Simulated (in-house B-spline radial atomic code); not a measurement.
Whole-atom quantities along the 96-electron series, configuration [Rn] 5f10. Computed with a B-spline radial code for spherical atoms: non-relativistic Hartree-Fock, average of the configuration, point nuclei.

This level leaves out relativity, spin-orbit splitting included, which matters for heavy ions.

| ion | Z | E/Z² (Eh) | Σ<r²> (bohr²) | n(0)/Z³ (bohr⁻³) | Lamb diamagnetic shielding (ppm) | repulsion over attraction |
| --- | --- | --- | --- | --- | --- | --- |
| Cf2+ | 98 | -3.1046 | 55.925 | 0.72322 | 12810.2 | 0.15682 |
| Es3+ | 99 | -3.1163 | 51.028 | 0.72348 | 12979.9 | 0.15618 |
| Fm4+ | 100 | -3.1279 | 47.02 | 0.72373 | 13149.1 | 0.1555 |
| Md5+ | 101 | -3.1394 | 43.642 | 0.72399 | 13317.9 | 0.15478 |
| No6+ | 102 | -3.1507 | 40.738 | 0.72424 | 13486.4 | 0.15404 |
| Lr7+ | 103 | -3.1619 | 38.203 | 0.72448 | 13654.8 | 0.15329 |
| Rf8+ | 104 | -3.1729 | 35.963 | 0.72473 | 13822.9 | 0.15251 |
| Db9+ | 105 | -3.1838 | 33.966 | 0.72497 | 13990.8 | 0.15172 |
| Sg10+ | 106 | -3.1946 | 32.171 | 0.72521 | 14158.6 | 0.15093 |
| Bh11+ | 107 | -3.2053 | 30.545 | 0.72544 | 14326.2 | 0.15012 |
| Hs12+ | 108 | -3.2158 | 29.065 | 0.72567 | 14493.7 | 0.14931 |
| Mt13+ | 109 | -3.2262 | 27.71 | 0.7259 | 14661.1 | 0.1485 |

Q: With what power of Z does the column «Σ<r²> (bohr²)» change over this range?

A: A fit of the logarithm of its size against log Z from Z = 98 to 109 has slope -6.50. Unscreened non-relativistic hydrogenic orbitals would give -2.

Cost: 12 timed runs behind this needed 0.1 to 0.16 s of wall time each (median 0.14 s), on one thread (processor not recorded).
